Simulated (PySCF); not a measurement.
Al(H)2(OH)(SH2) (AlH5OS), SMILES S.[AlH2][OH] (of its parts, which are bonded in the computed structure), neutral, multiplicity 1.

Geometry: PBE-D3(BJ)/def2-TZVP.

Method: PBE-D3(BJ)/def2-TZVP run with PySCF.

Frequencies are harmonic and unscaled.

Q: Estimate the vibrational spectrum. (Estimate from the structure and the level; the computed values follow.)

A: 
| mode | ν (cm⁻¹) | IR (km/mol) | moving atoms (share of kinetic energy) |
|---|---|---|---|
| 1 | 66 | 12.5 | H 68 %, O 23 % |
| 2 | 107 | 4.1 | H 35 %, O 34 %, S 25 % |
| 3 | 203 | 10.5 | Al 51 %, S 37 %, H 11 % |
| 4 | 274 | 77.2 | H 94 % |
| 5 | 338 | 25.3 | H 95 % |
| 6 | 430 | 44.7 | H 87 % |
| 7 | 479 | 66.5 | H 92 % |
| 8 | 513 | 12.5 | H 93 % |
| 9 | 651 | 365.1 | H 92 % |
| 10 | 683 | 158.4 | H 59 %, O 31 %, Al 10 % |
| 11 | 725 | 94.0 | H 83 %, O 15 % |
| 12 | 797 | 118.2 | H 40 %, Al 33 %, O 27 % |
| 13 | 1156 | 0.2 | H 97 % |
| 14 | 1837 | 205.0 | H 97 % |
| 15 | 1856 | 183.5 | H 97 % |
| 16 | 2612 | 4.4 | H 97 % |
| 17 | 2630 | 6.7 | H 97 % |
| 18 | 3796 | 47.4 | H 94 % |
